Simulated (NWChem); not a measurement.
BH3SF2; SMILES of its parts FBF.S

```xyz
7

B      0.4965    -1.1461     0.0000
H      1.6906    -1.0173     0.0000
F     -0.1696    -1.3235     1.1283
F     -0.1696    -1.3235    -1.1283
S      0.0395     1.7184     0.0000
H     -0.8765     1.5383     0.9749
H     -0.8765     1.5383    -0.9749
```
Atoms are numbered in this order, from 1.

All runs: NWChem. Pople sets run with spherical d functions. Geometry: optimised at PBE0/def2-SVP.

**Question.** Taking TPSS/6-311++G** as the yardstick, which of these has the fewest basis functions while keeping “dipole (D)” within 0.05 D of it: TPSS/6-311G**; TPSS/STO-3G; TPSS/3-21G; TPSS/6-31G*; TPSS/6-31+G*?

**Answer.** TPSS/6-31+G* (a larger set in the list lies outside the tolerance).
```json
[
 {"level": "TPSS/STO-3G", "basis functions": "27", "dipole (D)": "1.67"},
 {"level": "TPSS/3-21G", "basis functions": "46", "dipole (D)": "1.45"},
 {"level": "TPSS/6-31G*", "basis functions": "66", "dipole (D)": "1.24"},
 {"level": "TPSS/6-31+G*", "basis functions": "82", "dipole (D)": "1.15"},
 {"level": "TPSS/6-311G**", "basis functions": "98", "dipole (D)": "1.09"},
 {"level": "TPSS/6-311++G**", "basis functions": "117", "dipole (D)": "1.17"}
]
```

The yardstick is one finite set, not the basis-set limit.
